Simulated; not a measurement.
Values are calculated unless marked as measured or tabulated.
All-electron atom: Fm+ in [Rn] 5f11.5 7s1 7p0.5 (fractional occupations, a model configuration).

Code: a radial shooting solver on a logarithmic mesh with Libxc functionals. Model: non-relativistic Kohn-Sham, PBEsol, spin-unpolarised, spherical densities, point nucleus; relativity is left out, which matters for an element this heavy.

Energy parts (Ry):
part                        energy
total                  -62562.8502
kinetic                 62550.2346
electron-nucleus      -148422.4169
Hartree                 24296.6989
exchange-correlation     -987.3668

Orbitals (lengths in bohr, moments of r in powers of bohr):
orbital  occ.  eigenvalue (Ry)   <1/r>      <r>
1s          2        -8778.136   99.42  0.01512
2s          2        -1548.804   23.66  0.06306
2p          6        -1502.902   23.71  0.05312
3s          2        -401.2262   9.387   0.1560
3p          6        -378.3221   9.359   0.1476
3d         10        -335.4813   9.321   0.1274
4s          2        -105.7667   4.323   0.3280
4p          6        -94.87131   4.253   0.3260
4d         10        -74.45660   4.116   0.3192
4f         14        -45.90144   3.909   0.3004
5s          2        -23.50162   2.061   0.6618
5p          6        -19.05250   1.973   0.6848
5d         10        -11.14409   1.776   0.7463
5f       11.5         -1.80279   1.311    1.006
6s          2         -3.58308  0.8557    1.504
6p          6         -2.36395  0.7547    1.692
7s          1         -0.65860  0.3089    3.991
7p        0.5         -0.44904  0.2549    4.804

The highest occupied level is 7p at -6.109 eV. The density falls to 0.001 e/bohr^3 at r = 5.01 bohr. Summed over all electrons, <r^2> = 83.53 bohr^2, which gives a Langevin (diamagnetic) susceptibility term of -66.2 x 10^-6 cm^3/mol.

Run time: the run behind this needed 0.13 s of wall time on one thread (processor not recorded).
